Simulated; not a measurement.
Cartesian coordinates in Å:
```
C -1.376 -0.641 -1.244
Al 0.059 0.039 -0.085
Ga -0.390 1.384 2.002
B 2.083 -0.423 -0.556
Cl 2.753 -1.891 0.147
H -2.381 -0.452 -0.864
H -1.262 -1.720 -1.390
H -1.300 -0.183 -2.237
H -0.589 0.728 3.428
H -0.472 2.965 2.008
H 2.874 0.196 -1.209
```

Charge 0, multiplicity 1.

Task: List the ωB97M-V/def2-TZVPP orbital energies in eV. (Estimate.)

Result: Computed: Occupied: -10153.31, -2772.17, -1531.87, -1256.85, -1111.04, -1110.93, -1110.93, -280.81, -262.57, -200.03, -199.96, -199.89, -188.96, -154.13, -116.50, -106.66, -106.34, -106.34, -76.18, -75.98, -75.95, -26.18, -25.71, -25.58, -25.57, -25.44, -25.36, -21.81, -16.68, -14.98, -13.74, -13.62, -13.48, -13.02, -12.31, -11.63, -10.49, -9.59, -8.46. Lowest empty: -0.63, -0.02, 0.35, 1.78, 2.65, 3.13, 3.34, 3.41.

Wall-clock times of runs on this molecule (11 atoms): B97M-V/def2-TZVPP single point, 14 s; wB97M-V/def2-TZVPP single point, 19 s. They ran on 4 threads of Arm Neoverse V1. The hosts were shared, so the times are rough. The program was a development build.
